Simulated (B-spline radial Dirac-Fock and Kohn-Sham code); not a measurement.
**Photoemission from Fr at 2000 eV, detector at θ = 54.7°, φ = 0°**

System: atomic francium, configuration 1s2 2s2 2p6 3s2 3p6 3d10 4s2 4p6 4d10 4f14 5s2 5p6 5d10 6s2 6p6 7s1. Calculated with a radial atomic solver, using Dirac-Hartree-Slater photoionisation with a Latter tail; cross sections with all multipoles, angular parameters from the dipole term and its interference with E2. Thresholds are tabulated edges, those marked * orbital energies of the model. For linearly polarised light dσ/dΩ = σ/(4π) [1 + β P₂(cos θ) + (δ + γ cos²θ) sin θ cos φ], with θ from the polarisation vector and φ the angle between the beam and the projection of the electron momentum on the plane normal to the polarisation. The dipole factor is 1 + βP₂ and the non-dipole term is the rest of the bracket. Open shells are filled statistically over j.

Input of the calculation (task.json; shells as n, l, electrons):

```json
{"items": [{
  "Z": 87,
  "q": 0,
  "cfg": [[1, 0, 2], [2, 0, 2], [2, 1, 6], [3, 0, 2], [3, 1, 6], [3, 2, 10], [4, 0, 2], [4, 1, 6], [4, 2, 10], [4, 3, 14], [5, 0, 2], [5, 1, 6], [5, 2, 10], [6, 0, 2], [6, 1, 6], [7, 0, 1]],
  "A": 223,
  "rrms": 5.6951,
  "do": "xps",
  "hv": [55.7, 60, 66.1, 80, 100, 102.0, 118.0, 131.0, 148.0, 184.0, 223.0, 233.0, 300, 332.0, 369.0, 454.0, 642.0, 675.0, 1150.0, 1253.6, 1486.9, 2000, 2300.0, 2984.4, 3340.0, 4250.0, 4770.0, 6710.0, 7490.0, 8410.0],
  "edges": {"K": 101137.0, "L1": 18639.0, "L2": 17907.0, "L3": 15031.0, "M1": 4652.0, "M2": 4327.0, "M3": 3663.0, "M4": 3136.0, "M5": 3000.0, "N1": 1153.0, "N2": 980.0, "N3": 810.0, "N4": 603.0, "N5": 577.0, "N6": 268.0, "N7": 268.0, "O1": 234.0, "O2": 182.0, "O3": 140.0}
}]}
```

Command: `python xray2_run.py task.json out`

```tsv
subshell	threshold (eV)	σ (kb)	β	γ	δ	dipole factor	non-dipole term	dσ/dΩ (kb/sr)
4s	1153.0	19.5	1.74	0.81	0.001	1.002	+0.223	1.90
4p1/2	980.0	21.0	1.38	0.59	0.022	1.001	+0.178	1.97
4p3/2	810.0	62.8	1.37	0.31	0.011	1.001	+0.093	5.46
4d3/2	603.0	87.6	1.11	-0.03	0.008	1.001	-0.002	6.97
4d5/2	577.0	128	1.24	-0.05	0.008	1.001	-0.007	10.1
4f5/2	268.0	85.3	1.05	0.24	0.090	1.001	+0.139	7.74
4f7/2	268.0	109	1.05	0.26	0.091	1.001	+0.144	9.92
5s	234.0	5.60	1.79	0.53	-0.001	1.002	+0.143	0.510
5p1/2	182.0	5.79	1.62	0.34	-0.006	1.001	+0.089	0.502
5p3/2	140.0	15.0	1.55	0.16	-0.004	1.001	+0.041	1.24
5d3/2	68.19*	14.3	1.30	-0.04	0.008	1.001	-0.005	1.13
5d5/2	62.89*	20.2	1.38	-0.04	0.008	1.001	-0.005	1.60
6s	32.16*	1.04	1.80	0.48	-0.001	1.002	+0.129	0.0940
6p1/2	18.81*	0.868	1.65	0.30	-0.008	1.001	+0.075	0.0744
6p3/2	13.66*	2.00	1.57	0.14	-0.005	1.001	+0.034	0.165
7s	3.72*	0.0339	1.80	0.47	-0.001	1.002	+0.127	0.00305
```
